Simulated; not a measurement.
Consider the substitution at a C–C bond: `F/C(=C(\F)C(F)(F)F)C(F)(F)F` + `[OH][SnH2][F]` → `[F][SnH2][O]C(F)(F)F` + `F/C=C(\F)C(F)(F)F`.

Program: an electronic-structure code. Geometries: PBE0-D4/def2-TZVP. ΔE: electronic, gas phase. CCSD(T)/CBS adds triple-zeta CCSD(T) − MP2 to the extrapolated MP2 energy (def2 sets, frozen cores). Double bonds are as drawn, so ΔE can hold a change between cis and trans. DFT in def2-TZVPP. B3LYP here is the variant with VWN-RPA as its local correlation; programs differ in this. Elements past krypton have def2 core potentials. For Sn outer-core shells are correlated without core-valence functions, which leaves a few kJ/mol of doubt a bond. Each species was taken in one conformer, which may not be the lowest.

`F/C(=C(\F)C(F)(F)F)C(F)(F)F`:

Z-matrix (Å, degrees):
```
C
F 1 1.328
F 1 1.334 2 108.3
F 1 1.329 2 108.3 3 -116.7
C 1 1.513 2 111.9 3 123.1
C 5 1.328 1 128.3 2 -29.7
F 5 1.322 1 112.7 2 150.4
C 6 1.517 5 128.0 1 -2.5
F 6 1.322 5 118.9 1 177.9
F 8 1.330 6 111.7 5 -38.5
F 8 1.328 6 109.0 5 -158.0
F 8 1.333 6 111.7 5 82.9
```

`[OH][SnH2][F]`:

```xyz
6

O    -0.356   -1.474   -0.016
Sn    0.164    0.383    0.264
F     1.003    0.928   -1.377
H    -0.979   -1.601   -0.736
H    -1.189    1.404    0.404
H     1.358    0.359    1.462
```

`[F][SnH2][O]C(F)(F)F`:

```xyz
9

F    -0.439   -1.116   -2.322
Sn    0.773   -0.083   -1.275
O     0.314   -0.589    0.592
C    -0.584    0.061    1.304
F    -0.098    1.210    1.815
F    -1.009   -0.677    2.324
F    -1.668    0.411    0.574
H     2.303   -0.763   -1.483
H     0.407    1.546   -1.528
```

`F/C=C(\F)C(F)(F)F`:

Cartesian coordinates in Å:
```
F -2.166 0.134 -1.391
C -1.263 0.352 -0.451
C -0.103 -0.284 -0.447
F 0.232 -1.172 -1.372
C 0.955 -0.075 0.592
F 0.564 0.826 1.496
F 1.231 -1.213 1.232
F 2.091 0.356 0.041
H -1.542 1.077 0.300
```

```tsv
level	ΔE (kJ/mol)
PBE0-D4	-61.9
B3LYP-D4	-62.1
ωB97X-V	-63.4
SCS-MP2/def2-TZVPP	-61.7
CCSD/def2-TZVPP	-65.2
MP2/def2-QZVPP	-59.1
SCS-MP2/def2-QZVPP	-61.5
MP2/CBS(def2)	-58.4
```

Task: What does CCSD(T)/CBS give? (An estimate is asked.)

Result: The calculation gave: -60.3 kJ/mol. The listed levels differ from it by -1.6, -1.8, -3.1, -1.4, -4.9, 1.2, -1.2, 1.9 kJ/mol.

Largest T1 diagnostic among the species: 0.014.

In def2-TZVPP, CCSD(T) changes the Hartree–Fock value by +28.5 kJ/mol (the triples alone add +4.0 kJ/mol) and MP2 changes it by +30.3 kJ/mol. The D4 term adds +3.2 kJ/mol with B3LYP and +2.1 kJ/mol with PBE0; it sums over pairs of atoms, weighted by their polarisabilities, and B3LYP, whose exchange is more repulsive, gets the larger term.

CCSD(T)/CBS has its own doubt, a few kJ/mol and more with outer-core shells, so smaller differences from it don't rank the levels.

Wall times of runs on species here (6 to 12 atoms): PBE0-D4/def2-TZVPP single point (4 runs), 1.6 to 6.5 s each on 2 to 8 threads, plus one NVIDIA H100 GPU for one of the runs; wB97X-V/def2-TZVPP single point (4 runs), 3.4 to 14 s each on 2 to 8 threads, plus one NVIDIA H100 GPU for one of the runs; PBE0-D4/def2-TZVP relaxation (4 runs), 12 s to 2.4 min each on 2 to 8 threads, plus one NVIDIA H100 GPU for 2 of the runs; PBE0-D4/def2-TZVP vibrational analysis (3 runs), 45 s to 2.4 min each on 2 to 8 threads, plus one NVIDIA H100 GPU for one of the runs. They ran on AMD EPYC 7R13 or Arm Neoverse V1. The hosts and some GPUs were shared with other jobs. The program was a development build.
